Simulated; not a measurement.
Ra4+, 84 electrons, occupied as [Hg] 6p4.

Calculated with a radial shooting solver on a logarithmic mesh with Libxc functionals: scalar-relativistic Kohn-Sham, PBE, spin-polarised, spherical densities, finite nucleus; open shells are filled with parallel spins first (spin-orbit coupling, left out, can overturn this in heavy ions); Fermi nuclear charge, rms radius 5.7211 fm.

Energy parts (eV):
| part | energy |
|---|---|
| total | -679183.53 |
| kinetic | 784349.63 |
| electron-nucleus | -1704320.34 |
| Hartree | 252623.76 |
| exchange-correlation | -11836.58 |

Orbitals (lengths in bohr, moments of r in powers of bohr):
| orbital | occ. | eigenvalue (eV) | <r^4> | <r^2> | <r> |
|---|---|---|---|---|---|
| 1s up | 1 | -104158.3 | 2.475e-07 | 0.0002963 | 0.01457 |
| 1s down | 1 | -104158.2 | 2.475e-07 | 0.0002963 | 0.01457 |
| 2s up | 1 | -19175.24 | 0.00003462 | 0.004453 | 0.06121 |
| 2s down | 1 | -19175.21 | 0.00003462 | 0.004453 | 0.06121 |
| 2p up | 3 | -16171.88 | 0.00003024 | 0.003896 | 0.05640 |
| 2p down | 3 | -16171.83 | 0.00003024 | 0.003896 | 0.05640 |
| 3s up | 1 | -4785.217 | 0.001227 | 0.02853 | 0.1579 |
| 3s down | 1 | -4785.173 | 0.001227 | 0.02853 | 0.1579 |
| 3p up | 3 | -3940.965 | 0.001420 | 0.03012 | 0.1611 |
| 3p down | 3 | -3940.916 | 0.001420 | 0.03012 | 0.1611 |
| 3d up | 5 | -3155.736 | 0.001092 | 0.02502 | 0.1463 |
| 3d down | 5 | -3155.689 | 0.001092 | 0.02502 | 0.1463 |
| 4s up | 1 | -1202.416 | 0.02551 | 0.1334 | 0.3439 |
| 4s down | 1 | -1202.343 | 0.02551 | 0.1334 | 0.3439 |
| 4p up | 3 | -926.0122 | 0.03484 | 0.1543 | 0.3687 |
| 4p down | 3 | -925.9358 | 0.03483 | 0.1543 | 0.3687 |
| 4d up | 5 | -630.0903 | 0.04478 | 0.1700 | 0.3842 |
| 4d down | 5 | -630.0052 | 0.04477 | 0.1699 | 0.3842 |
| 4f up | 7 | -310.2663 | 0.05751 | 0.1771 | 0.3876 |
| 4f down | 7 | -310.1744 | 0.05747 | 0.1771 | 0.3876 |
| 5s up | 1 | -279.6584 | 0.5043 | 0.5980 | 0.7315 |
| 5s down | 1 | -279.4603 | 0.5039 | 0.5979 | 0.7315 |
| 5p up | 3 | -197.0396 | 0.8403 | 0.7638 | 0.8248 |
| 5p down | 3 | -196.8449 | 0.8363 | 0.7626 | 0.8243 |
| 5d up | 5 | -106.4326 | 1.926 | 1.120 | 0.9921 |
| 5d down | 5 | -106.0832 | 1.885 | 1.110 | 0.9883 |
| 6s up | 1 | -70.7208 | 12.14 | 2.937 | 1.625 |
| 6s down | 1 | -69.1484 | 12.02 | 2.915 | 1.618 |
| 6p up | 3 | -50.7263 | 24.65 | 4.165 | 1.934 |
| 6p down | 1 | -48.9518 | 25.26 | 4.199 | 1.940 |

The highest occupied level is 6p down at -48.952 eV. The spin density at the nucleus is -19.36 e/bohr^3 (1s -2.04, 2s 0.67, 3s 0.73, 4s 0.40, 5s 1.49, 6s -20.61). The density falls to 0.001 e/bohr^3 at r = 3.55 bohr. Summed over all electrons, <r^2> = 45.36 bohr^2, which gives a Langevin (diamagnetic) susceptibility term of -35.9 x 10^-6 cm^3/mol. Spin moment in Bohr magnetons: 2. For comparison, the ionisation energy in NIST's Atomic Spectra Database is 53 eV (theoretical). In exact Kohn-Sham theory the highest level is minus the ionisation energy, but local and semilocal functionals leave it too shallow, through self-interaction and a potential that decays too fast; potentials with the right tail come closer. The electron density at the nucleus is 4.848e+06 e/bohr^3 (large components only).

Time and hardware: the calculation behind this needed 0.32 s of wall time on one thread (processor not recorded).
